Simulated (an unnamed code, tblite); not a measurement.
Complexes of Cu with 10 d electrons: gap (eV) at several levels, gas phase, relaxed structures; the unnamed code, xTB through tblite. Names give formal oxidation states. The structures are stationary points that may keep the symmetry of their start. Remarks come from the PBE and PBE0 runs and from stability tests at other levels; not every state was tested.

| species | state | geometry | GFN1-xTB | GFN2-xTB | PBE-D4/def2-SVP | PBE-D4/def2-TZVP | PBE0-D4/def2-SVP | PBE0-D4/def2-TZVP | remarks |
| --- | --- | --- | --- | --- | --- | --- | --- | --- | --- |
| Cu(NH3)Br (CuBrNH3) | singlet | PBE0-D4/def2-TZVP | 5.08 | 7.30 | 3.12 | 3.35 | 5.37 | 5.49 | – |
| Cu(py)(CF3) (C6H5CuF3N) | singlet | PBE-D4/def2-SVP | 1.37 | 0.88 | 1.52 | 1.78 | 3.50 | 3.76 | restricted SCF unstable in HF |
| Cu(CO)H (CHCuO) | singlet | PBE0-D4/def2-TZVP | 1.99 | 1.33 | 2.69 | 2.74 | 4.59 | 4.68 | – |
| [Cu(CO)4]+ (CuC4O4⁺) | singlet | PBE0-D4/def2-SVP | 3.14 | 2.95 | 4.86 | 4.85 | 7.57 | 7.53 | – |
| Cu(NCMe)(OMe) (C3H6CuNO) | singlet | r2SCAN-D4/def2-SVP | 2.15 | 1.93 | 2.35 | 2.47 | 4.37 | 4.53 | – |
| Cu(IH)F (C3H4CuFN2) | singlet | PBE0-D4/def2-SVP | 2.35 | 1.95 | 3.19 | 3.45 | 5.52 | 5.67 | – |
| Cu(AsH3)(CN) (CH3AsCuN) | singlet | B3LYP-D4/def2-SVP | 3.27 | 3.10 | 4.00 | 4.10 | 6.30 | 6.38 | – |
| Cu(AsH3)(SH) (CuAsH4S) | singlet | B3LYP-D4/def2-SVP | 2.88 | 2.47 | 2.89 | 3.03 | 4.73 | 4.87 | – |
| Cu(NH3)H (CuNH4) | singlet | r2SCAN-D4/def2-TZVP | 5.33 | 6.74 | 3.38 | 3.47 | 5.35 | 5.33 | – |

Cost: r2SCAN-D4/def2-SVP relaxation in the unnamed code (12 atoms), 18 s on 4 threads. The hosts were shared, and the unnamed code was a development build.
